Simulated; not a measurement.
Relaxation of C2H7BO (intended: SMILES CB(C)O; torsions set: H5-C1-B2-O4 = -120 deg, O4-B2-C3-H8 = 60 deg, C1-B2-O4-H11 = -120 deg). Method: PBE0-D3(BJ)/def2-TZVP, restricted.

Input:
```yaml
crystal:
  periodic: [false, false, false]
  atoms:
    - { symbol: C, position_ang: [0.8352, -0.942, 0.7912] }
    - { symbol: B, position_ang: [-0.298, -0.2403, -0.0776] }
    - { symbol: C, position_ang: [-0.2989, 1.3341, -0.3073] }
    - { symbol: O, position_ang: [-1.3611, -1.0529, -0.6637] }
    - { symbol: H, position_ang: [0.8228, -0.5226, 1.8182] }
    - { symbol: H, position_ang: [0.667, -2.0374, 0.8441] }
    - { symbol: H, position_ang: [1.825, -0.7483, 0.3289] }
    - { symbol: H, position_ang: [-1.234, 1.7648, 0.106] }
    - { symbol: H, position_ang: [-0.2481, 1.5462, -1.3951] }
    - { symbol: H, position_ang: [0.5711, 1.8043, 0.1956] }
    - { symbol: H, position_ang: [-1.2809, -0.9059, -1.64] }
basis:
  gaussian: { orbitals: def2-TZVP }
hamiltonian:
  xc: pbe0
  dispersion: d3bj
magnetization:
  spin_polarized: false
relax:
  f_tol: 0.004
  max_steps: 150
  escape_saddle: false
```

Output:

```
[...]
integrals: 0.07 GiB planned
988 factors; their error is unknown
mean field: 0.67 GiB planned
mean field -4909.56020920 eV, -180.4230098686 hartree, gradient 1.9e-5 eV, S^2 0.000000; 0 other end points of the search recorded, 0 dependent functions left out
the calculation of the forces begins
reference -4909.56023951 eV, -180.4230109825 hartree; 16, 16 occupied and 150, 150 virtual orbitals, 988 factors
relax step  13: F+E_penalty+E_count = -4909.70358940 eV  Δ(F+E_penalty+E_count) = -5.527e-4 eV  max|allowed force component| = 6.831e-2 eV/Å  Δτ_max = 0.0488 Å  (28 SCF iters, accepted)
these checks for a lower state are left out or cut short: starts, cluster_reference, orbital_swaps, neighbouring_geometries, increment
integrals: 0.07 GiB planned
988 factors; their error is unknown
mean field: 0.67 GiB planned
mean field -4909.56042715 eV, -180.4230178781 hartree, gradient 2.0e-5 eV, S^2 0.000000; 0 other end points of the search recorded, 0 dependent functions left out
the calculation of the forces begins
reference -4909.56045746 eV, -180.4230189920 hartree; 16, 16 occupied and 150, 150 virtual orbitals, 988 factors
relax step  14: F+E_penalty+E_count = -4909.70381592 eV  Δ(F+E_penalty+E_count) = -2.265e-4 eV  max|allowed force component| = 4.438e-2 eV/Å  Δτ_max = 0.0203 Å  (30 SCF iters, accepted)
these checks for a lower state are left out or cut short: starts, cluster_reference, orbital_swaps, neighbouring_geometries, increment
integrals: 0.07 GiB planned
988 factors; their error is unknown
mean field: 0.67 GiB planned
mean field -4909.56062488 eV, -180.4230251445 hartree, gradient 2.0e-5 eV, S^2 0.000000; 0 other end points of the search recorded, 0 dependent functions left out
the calculation of the forces begins
reference -4909.56065517 eV, -180.4230262579 hartree; 16, 16 occupied and 150, 150 virtual orbitals, 988 factors
relax step  15: F+E_penalty+E_count = -4909.70401357 eV  Δ(F+E_penalty+E_count) = -1.977e-4 eV  max|allowed force component| = 3.858e-2 eV/Å  Δτ_max = 0.0216 Å  (29 SCF iters, accepted)
these checks for a lower state are left out or cut short: starts, cluster_reference, orbital_swaps, neighbouring_geometries, increment
integrals: 0.07 GiB planned
988 factors; their error is unknown
mean field: 0.67 GiB planned
mean field -4909.56079898 eV, -180.4230315427 hartree, gradient 1.9e-5 eV, S^2 0.000000; 0 other end points of the search recorded, 0 dependent functions left out
the calculation of the forces begins
reference -4909.56082927 eV, -180.4230326558 hartree; 16, 16 occupied and 150, 150 virtual orbitals, 988 factors
relax step  16: F+E_penalty+E_count = -4909.70418288 eV  Δ(F+E_penalty+E_count) = -1.693e-4 eV  max|allowed force component| = 3.799e-2 eV/Å  Δτ_max = 0.0275 Å  (29 SCF iters, accepted)
these checks for a lower state are left out or cut short: starts, cluster_reference, orbital_swaps, neighbouring_geometries, increment
integrals: 0.07 GiB planned
988 factors; their error is unknown
mean field: 0.67 GiB planned
mean field evaluation 128: about -4909.5607 eV, gradient 4.0e-1 eV
mean field -4909.56091509 eV, -180.4230358097 hartree, gradient 2.0e-5 eV, S^2 0.000000; 0 other end points of the search recorded, 0 dependent functions left out
the calculation of the forces begins
reference -4909.56094536 eV, -180.4230369220 hartree; 16, 16 occupied and 150, 150 virtual orbitals, 988 factors
relax step  17: F+E_penalty+E_count = -4909.70429524 eV  Δ(F+E_penalty+E_count) = -1.124e-4 eV  max|allowed force component| = 2.297e-2 eV/Å  Δτ_max = 0.0144 Å  (29 SCF iters, accepted)
these checks for a lower state are left out or cut short: starts, cluster_reference, orbital_swaps, neighbouring_geometries, increment
integrals: 0.07 GiB planned
988 factors; their error is unknown
mean field: 0.67 GiB planned
mean field -4909.56097133 eV, -180.4230378765 hartree, gradient 2.0e-5 eV, S^2 0.000000; 0 other end points of the search recorded, 0 dependent functions left out
the calculation of the forces begins
reference -4909.56100158 eV, -180.4230389883 hartree; 16, 16 occupied and 150, 150 virtual orbitals, 988 factors
relax step  18: F+E_penalty+E_count = -4909.70435268 eV  Δ(F+E_penalty+E_count) = -5.744e-5 eV  max|allowed force component| = 1.094e-2 eV/Å  Δτ_max = 0.0135 Å  (29 SCF iters, accepted)
these checks for a lower state are left out or cut short: starts, cluster_reference, orbital_swaps, neighbouring_geometries, increment
integrals: 0.07 GiB planned
988 factors; their error is unknown
mean field: 0.67 GiB planned
mean field -4909.56097536 eV, -180.4230380244 hartree, gradient 2.0e-5 eV, S^2 0.000000; 0 other end points of the search recorded, 0 dependent functions left out
the calculation of the forces begins
reference -4909.56100560 eV, -180.4230391359 hartree; 16, 16 occupied and 150, 150 virtual orbitals, 988 factors
relax step  19: F+E_penalty+E_count = -4909.70436186 eV  Δ(F+E_penalty+E_count) = -9.183e-6 eV  max|allowed force component| = 4.451e-3 eV/Å  Δτ_max = 0.0053 Å  (31 SCF iters, accepted)
these checks for a lower state are left out or cut short: starts, cluster_reference, orbital_swaps, neighbouring_geometries, increment
integrals: 0.07 GiB planned
988 factors; their error is unknown
mean field: 0.67 GiB planned
mean field -4909.56097285 eV, -180.4230379322 hartree, gradient 2.0e-5 eV, S^2 0.000000; 0 other end points of the search recorded, 0 dependent functions left out
the calculation of the forces begins
reference -4909.56100309 eV, -180.4230390436 hartree; 16, 16 occupied and 150, 150 virtual orbitals, 988 factors
relax step  20: F+E_penalty+E_count = -4909.70436400 eV  Δ(F+E_penalty+E_count) = -2.144e-6 eV  max|allowed force component| = 3.620e-3 eV/Å  Δτ_max = 0.0031 Å  (31 SCF iters, accepted)
these checks for a lower state are left out or cut short: starts, cluster_reference, orbital_swaps, neighbouring_geometries, increment
integrals: 0.07 GiB planned
988 factors; their error is unknown
mean field: 0.67 GiB planned
mean field evaluation 160: about -4909.5610 eV, gradient 2.0e-5 eV
mean field -4909.56096660 eV, -180.4230377027 hartree, gradient 2.0e-5 eV, S^2 0.000000; 0 other end points of the search recorded, 0 dependent functions left out
the calculation of the forces begins
reference -4909.56099684 eV, -180.4230388140 hartree; 16, 16 occupied and 150, 150 virtual orbitals, 988 factors
relax step  21: F+E_penalty+E_count = -4909.70436216 eV  Δ(F+E_penalty+E_count) = +1.841e-6 eV  max|allowed force component| = 5.907e-3 eV/Å  Δτ_max = 0.0050 Å  (30 SCF iters, rejected (line search))
these checks for a lower state are left out or cut short: starts, cluster_reference, orbital_swaps, neighbouring_geometries, increment
integrals: 0.07 GiB planned
988 factors; their error is unknown
mean field: 0.67 GiB planned
mean field -4909.56097296 eV, -180.4230379362 hartree, gradient 2.0e-5 eV, S^2 0.000000; 0 other end points of the search recorded, 0 dependent functions left out
the calculation of the forces begins
reference -4909.56100320 eV, -180.4230390476 hartree; 16, 16 occupied and 150, 150 virtual orbitals, 988 factors
relax step  22: F+E_penalty+E_count = -4909.70436524 eV  Δ(F+E_penalty+E_count) = -1.235e-6 eV  max|allowed force component| = 1.436e-3 eV/Å  Δτ_max = 0.0020 Å  (31 SCF iters, accepted)
integrals: 0.07 GiB planned
988 factors; their error is unknown
mean field: 0.67 GiB planned
mean field -4909.56097296 eV, -180.4230379362 hartree, gradient 2.0e-5 eV, S^2 0.000000; 1 other end points of the search recorded, 0 dependent functions left out
the calculation of the forces begins
reference -4909.56100320 eV, -180.4230390476 hartree; 16, 16 occupied and 150, 150 virtual orbitals, 988 factors
Total energy: -4909.70439548 eV, -180.4283086168 hartree
Atom 0 at     0.754976    -0.945479     0.874513 Å, force     0.000728    -0.000714    -0.000262 eV/Å
Atom 1 at    -0.177397    -0.286971    -0.201771 Å, force    -0.000415    -0.000894     0.000195 eV/Å
Atom 2 at    -0.306787     1.276232    -0.350763 Å, force     0.000270    -0.000649    -0.000411 eV/Å
Atom 3 at    -0.880323    -1.132143    -1.008805 Å, force     0.000105     0.001436     0.000521 eV/Å
Atom 4 at     0.668812    -0.451488     1.846717 Å, force    -0.000295     0.000150     0.000190 eV/Å
Atom 5 at     0.570776    -2.013703     1.000314 Å, force     0.000111     0.000349    -0.000046 eV/Å
Atom 6 at     1.801303    -0.821410     0.569796 Å, force     0.000039     0.000038     0.000246 eV/Å
Atom 7 at    -0.871268     1.672706     0.501630 Å, force    -0.000256     0.000329     0.000513 eV/Å
Atom 8 at    -0.816301     1.605996    -1.261153 Å, force    -0.000053     0.000214    -0.000214 eV/Å
Atom 9 at     0.670856     1.765208    -0.311250 Å, force     0.000120     0.000308    -0.000068 eV/Å
Atom 10 at    -1.414549    -0.668948    -1.658929 Å, force    -0.000355    -0.000566    -0.000664 eV/Å
Dipole moment:    -0.086630     0.260570    -0.111330 e Å
```

Vibrations at the relaxed geometry, end of the output:

```
Atom 3 at    -0.880323    -1.132143    -1.008805 Å, force     0.000001     0.001454     0.000454 eV/Å
Atom 4 at     0.668812    -0.451489     1.846717 Å, force    -0.000355     0.000139     0.000199 eV/Å
Atom 5 at     0.570776    -2.013703     1.000314 Å, force     0.000105     0.000334    -0.000043 eV/Å
Atom 6 at     1.801304    -0.821410     0.569796 Å, force     0.000021     0.000068     0.000251 eV/Å
Atom 7 at    -0.871268     1.672706     0.501630 Å, force    -0.000258     0.000331     0.000498 eV/Å
Atom 8 at    -0.816301     1.605996    -1.261153 Å, force    -0.000060     0.000157    -0.000194 eV/Å
Atom 9 at     0.670856     1.765208    -0.311250 Å, force     0.000090     0.000379    -0.000074 eV/Å
Atom 10 at    -1.414549    -0.668948    -1.658929 Å, force    -0.000334    -0.000475    -0.000581 eV/Å
Dipole moment:    -0.086629     0.260571    -0.111329 e Å
Vibrations: 70.09 80.61 300.39 388.83 401.99 606.90 720.83 771.00 802.59 912.14 957.33 991.06 1233.18 1309.81 1355.90 1371.24 1445.69 1448.51 1465.04 1480.85 3032.12 3038.30 3097.79 3101.32 3116.63 3139.69 3871.53 cm⁻¹, zero-point energy 2.511383 eV
```

Outcome: the intended bonds are there; minimum. Bonds are judged by distance (1.2 times the sum of covalent radii, 1.32 for bridging hydrogen, 1.5 where pieces are held stiffly; atoms across a flat four-ring of two O, N, S or halogen bridges, and doubly bridged s-block atoms, are not joined).
